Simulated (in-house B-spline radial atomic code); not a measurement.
Atomic self-consistent-field run: Mt VIII (Mt7+). Level of theory: Dirac-Kohn-Sham CAM-B3LYP, spherical fractional occupations, Fermi nucleus of rms radius 6.01962 fm; calculated with a B-spline radial code for spherical atoms.

Command:
```bash
python run_scf.py task.json out
```
Settings (nuclear radius in fm, mass in u):
```
Z                109
configuration    [Rn] 5f14 6d2
hamiltonian      dirac
method           camb3lyp
spin_polarised   False
nucleus          fermi
rms_radius       6.01962
atomic_mass      277.15353
speed_of_light   137.035999084
```

Output (hartree, bohr):
```
 radial grid: 67 intervals, B-splines of order 8, outer radius 24.9351 bohr

 iter        energy (Eh)    residual
    1      -43911.317781    3.36e+00
    2      -43928.402534    7.36e-01
    3      -43937.415441    1.55e-01
    4      -43937.739674    6.27e-02
    5      -43937.774253    2.15e-02
    6      -43937.777961    1.73e-03
    7      -43937.777978    9.21e-04
    8      -43937.777996    6.25e-05
    9      -43937.777996    1.71e-06
   10      -43937.777996    1.51e-07

 total energy                    -43937.77800
 kinetic                           60867.3861
 electron-nucleus                -119626.5917
 Hartree                           15481.7151
 exact exchange                     -129.5779
 exchange-correlation               -530.7096

 first-order corrections (not in the total)
   Gaunt                            79.7420
   retardation                      -8.1414
   frequency dependence             -2.2409
   self-energy                      75.0945
   Uehling                         -25.4075
   Wichmann-Kroll                    1.5786
   recoil                            0.0434

 orbital      occ     eigenvalue          <r>       <r^2>       <1/r>       <r^4>       r_max    small
 1s1/2      2.000     -6544.3686    0.0103444 0.000155164      173.61 7.43411e-08    0.005678  1.92e-01
 2s1/2      2.000     -1316.2240     0.042447  0.00221379     46.0479 9.09075e-06     0.03651  4.71e-02
 2p1/2      2.000     -1280.5525    0.0332023  0.00144279     46.4962 4.81317e-06     0.02425  4.76e-02
 2p3/2      4.000      -938.8245    0.0460503  0.00259135     27.8261 1.32883e-05     0.03572  3.67e-02
 3s1/2      2.000      -352.9389     0.112056    0.014559     16.2521  0.00032598      0.1047  1.65e-02
 3p1/2      2.000      -335.6742      0.10385   0.0127624     16.2662 0.000264725     0.09547  1.66e-02
 3p3/2      4.000      -253.4685     0.126729   0.0187297     11.2983 0.000550484      0.1177  1.33e-02
 3d3/2      4.000      -226.4274     0.108193   0.0137553     11.1961 0.000333517     0.08923  1.32e-02
 3d5/2      6.000      -211.9085     0.114511   0.0152809     10.4133 0.000402963     0.09477  1.25e-02
 4s1/2      2.000      -101.8449     0.240696   0.0656426     6.92867  0.00616477      0.2319  6.37e-03
 4p1/2      2.000       -93.4780     0.236406   0.0638848     6.84675  0.00597637      0.2262  6.29e-03
 4p3/2      4.000       -70.2813     0.278407   0.0881275     5.16216   0.0112312      0.2672  5.05e-03
 4d3/2      4.000       -57.2163     0.270213   0.0841242     4.99238   0.0107643      0.2532  4.82e-03
 4d5/2      6.000       -53.3567     0.281615   0.0911402     4.71353   0.0125722       0.264  4.55e-03
 5s1/2      2.000       -28.2008     0.479779    0.257696     3.18346   0.0923161      0.4642  2.35e-03
 5p1/2      2.000       -24.5143      0.48903    0.268943     3.07914    0.102103      0.4695  2.25e-03
 5p3/2      4.000       -18.0374     0.572996    0.368609     2.42829    0.191799      0.5474  1.75e-03
 4f5/2      6.000       -36.1818     0.261374   0.0789394     4.49363   0.0105603      0.2168  4.20e-03
 4f7/2      8.000       -35.0623     0.266712   0.0820426      4.3896   0.0113513      0.2213  4.09e-03
 5d3/2      4.000       -12.6436     0.610879    0.423114     2.21967    0.263549      0.5688  1.51e-03
 5d5/2      6.000       -11.7074     0.636957    0.459763     2.10495    0.311419      0.5916  1.41e-03
 6s1/2      2.000        -7.5860     0.994102      1.0998     1.39913     1.68797      0.9335  6.72e-04
 6p1/2      2.000        -6.2766      1.06108     1.25659     1.29577     2.23627      0.9837  5.90e-04
 6p3/2      4.000        -4.9352      1.26464     1.78023     1.03447     4.46387       1.169  4.22e-04
 5f5/2      6.000        -5.4123     0.758836    0.670545     1.71326    0.754951      0.6481  9.80e-04
 5f7/2      8.000        -5.2276     0.776677    0.702567     1.66937    0.830688      0.6613  9.40e-04
 6d3/2      0.800        -3.1713      1.53542     2.63969    0.835117     10.1378       1.378  2.83e-04
 6d5/2      1.200        -3.0427      1.60107     2.86662    0.795802     11.8978       1.441  2.60e-04
```

Run time, properties included: 19 s on 1 thread of Arm Neoverse N1 (shared host).

For the Dirac Hamiltonian the kinetic term is c α·p + (β - 1)c².

Caution: exact exchange at fractional occupations of open shells leaves self-interaction of up to several eV.
